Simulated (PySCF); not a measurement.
Tautomers of Oc1ccncc1. Isolated molecules, 0 K electronic values unless said otherwise. One relaxed conformer stands for each flexible species; it need not be the lowest. Strings in code marks are SMILES.

The LUMO from two functionals at the same geometries (B3LYP-D3(BJ)/def2-SVP), both in PySCF: PBE-D3(BJ)/def2-TZVP and TPSSh-D3(BJ)/def2-TZVP. 

```csv
species,TPSSh-D3(BJ)/def2-TZVP (eV)
`Oc1ccncc1` (H–O–C–C torsion 0°),-0.93
`N1=CCC(C=C1)=O`,-2.89
`O=c1cc[nH]cc1`,-0.94
```

### Question
What does PBE-D3(BJ)/def2-TZVP give for each?

### Answer

- `Oc1ccncc1` (H–O–C–C torsion 0°): -1.48
- `N1=CCC(C=C1)=O`: -3.39
- `O=c1cc[nH]cc1`: -1.51
Over these rows, drawn at random from the members with no instability flagged (it was tested for open shells, ions and some series alone), PBE minus TPSSh-D3(BJ): mean -0.54 eV, from -0.57 eV to -0.50 eV.
